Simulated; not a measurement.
A set of 12 reactions (hydrolysis), with CCSD(T)/CBS values in kJ/mol:

```json
{"reaction": "`C[O][Ge][S]C` + H₂O → `C[O][Ge][OH]` + CH₃SH", "ΔE": "5.9"}
{"reaction": "`O[Si](O)(O)Cl` + H₂O → `O[Si](O)(O)O` + HCl", "ΔE": "-11.0"}
{"reaction": "`OCO[SiH2]S` + H₂O → `OCO[SiH2]O` + H₂S", "ΔE": "-40.6"}
{"reaction": "`C[NH][AlH][O][SiH3]` + H₂O → `C[NH][AlH][OH]` + `O[SiH3]`", "ΔE": "31.4"}
{"reaction": "`FC(F)(Cl)C[SiH3]` + H₂O → `OC(F)(F)Cl` + `C[SiH3]`", "ΔE": "16.6"}
{"reaction": "`C[O][GeH]([F])[O]C` + H₂O → `C[O][GeH]([OH])[O]C` + H–F", "ΔE": "28.6"}
{"reaction": "`C=C(F)[SiH2][AlH2]` + H₂O → `C=C(F)[SiH2]O` + `[AlH3]`", "ΔE": "-81.4"}
{"reaction": "`[F][Al]([F])[O][SiH3]` + H₂O → `[OH][Al]([F])[F]` + `O[SiH3]`", "ΔE": "25.2"}
{"reaction": "`N=[CH][AlH][NH2]` + H₂O → `[NH2][AlH][OH]` + `C=N`", "ΔE": "-143.6"}
{"reaction": "`[NH2][Sc]([OH])[Cl]` + H₂O → `[NH2][Sc]([OH])[OH]` + HCl", "ΔE": "54.2"}
{"reaction": "`C[SiH](C)[AlH][NH2]` + H₂O → `[NH2][AlH][OH]` + `C[SiH2]C`", "ΔE": "-141.1"}
{"reaction": "`Cl[SiH2][SiH2][GeH3]` + H₂O → `O[SiH2][SiH2]Cl` + GeH₄", "ΔE": "-50.9"}
```

Calculated with an electronic-structure code (gas phase, PBE0-D4/def2-TZVP geometries, no zero-point term in ΔE). CCSD(T)/CBS is the MP2 limit (def2-TZVPP, def2-QZVPP) plus CCSD(T) − MP2 in def2-TZVPP, frozen cores. This one scheme is used for every species. Functionals use def2-TZVPP. For Ge, Sc outer-core shells are correlated without core-valence functions, which leaves a few kJ/mol of doubt a bond. Scalar relativity is left out up to krypton. Each species was taken in one conformer, which may not be the lowest.

Q: Give the mean, mean absolute and largest difference (level minus CCSD(T)/CBS, kJ/mol) for: PBE-D4, r2SCAN-D4, PBE0-D4, ωB97M-V, PBE, MP2/def2-TZVPP, SCS-MP2/def2-TZVPP, CCSD(T)/def2-TZVPP, HF/def2-QZVPP, MP2/def2-QZVPP, SCS-MP2/def2-QZVPP, HF/CBS(def2), MP2/CBS(def2), CCSD/CBS(def2). (An estimate is asked.)

A: the program gave:
```csv
level,mean,mean absolute,largest
PBE-D4,4.6,9.2,19.8
r2SCAN-D4,-2.4,4.0,-15.0
PBE0-D4,3.7,6.9,14.5
ωB97M-V,-4.8,5.5,-12.0
PBE,1.7,8.4,-17.3
MP2/def2-TZVPP,-3.8,3.8,-10.5
SCS-MP2/def2-TZVPP,-6.6,6.8,-15.2
CCSD(T)/def2-TZVPP,-3.0,3.0,-6.9
HF/def2-QZVPP,-12.6,18.3,-32.2
MP2/def2-QZVPP,-2.1,3.1,-9.7
SCS-MP2/def2-QZVPP,-5.0,5.3,-14.1
HF/CBS(def2),-12.6,18.4,-32.5
MP2/CBS(def2),-0.8,3.5,-8.7
CCSD/CBS(def2),-1.7,2.3,-4.0
```

The largest T1 diagnostic in the set is 0.016, for `[NH2][Sc]([OH])[OH]` (customary mark 0.02).

CCSD(T)/CBS is a level of theory with its own doubt, and the functionals carry their triple-zeta basis error, so these figures describe this set and don't rank the functionals.

Wall times of runs on species here (2 to 15 atoms): PBE-D4/def2-TZVPP single point (34 runs), 0.2 to 4.9 s each on 2 to 4 threads, plus one NVIDIA H100 GPU for 2 of the runs; B97M-V/def2-TZVPP single point (23 runs), 0.45 to 12 s each on 2 to 4 threads; MP2/def2-QZVPP single point (22 runs), 4.3 to 39 s each on 2 to 4 threads, plus one NVIDIA H100 GPU for 2 of the runs; PBE0-D4/def2-TZVP vibrational analysis (23 runs), 0.8 s to 4.1 min each on 2 to 4 threads. They ran on various AMD EPYC, Arm Neoverse and Intel Xeon processors (where recorded). Some hosts and some GPUs were shared with other jobs. The program was a development build.
